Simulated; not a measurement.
Input:

Input:
```yaml
crystal:
  periodic: [false, false, false]
  atoms:
    - {symbol: C, position_ang: [3.04041545, 0.80731974, -0.14056934]}
    - {symbol: C, position_ang: [2.07514878, -0.21092252, 0.36086270]}
    - {symbol: C, position_ang: [0.68016841, 0.32645167, 0.51455540]}
    - {symbol: C, position_ang: [-0.41352996, -0.00956178, -0.17247068]}
    - {symbol: C, position_ang: [-0.44507774, -1.03641904, -1.27059260]}
    - {symbol: C, position_ang: [-1.73606843, 0.65051492, 0.13232626]}
    - {symbol: C, position_ang: [-2.79664424, -0.31311708, 0.67711693]}
    - {symbol: H, position_ang: [4.09674267, 0.72889484, 0.07831596]}
    - {symbol: H, position_ang: [2.71323700, 1.58148300, -0.82090801]}
    - {symbol: H, position_ang: [2.42384847, -0.59023662, 1.32932077]}
    - {symbol: H, position_ang: [2.07717968, -1.08888008, -0.29970699]}
    - {symbol: H, position_ang: [0.57941468, 1.09923749, 1.27225863]}
    - {symbol: H, position_ang: [-1.00371011, -1.92543381, -0.96542039]}
    - {symbol: H, position_ang: [0.54720215, -1.35852408, -1.57808151]}
    - {symbol: H, position_ang: [-0.95535871, -0.63346155, -2.15040267]}
    - {symbol: H, position_ang: [-1.57711714, 1.45579772, 0.85241638]}
    - {symbol: H, position_ang: [-2.12163610, 1.11713608, -0.78187032]}
    - {symbol: H, position_ang: [-3.04207949, -1.09406971, -0.04416641]}
    - {symbol: H, position_ang: [-3.71961722, 0.22050279, 0.91102274]}
    - {symbol: H, position_ang: [-2.44457941, -0.79804158, 1.58984987]}
basis:
  gaussian:
    orbitals: cc-pVTZ
magnetization: {spin_polarized: true, initial_magnetization: 1}
correlation: {method: ccsd_t, electrons: outside_noble_gas}
```

What final total energy does it print?

-273.97380 Eh (CCSD(T)/cc-pVTZ). The basis has 392 functions.

It need not be the lowest isomer of its formula.
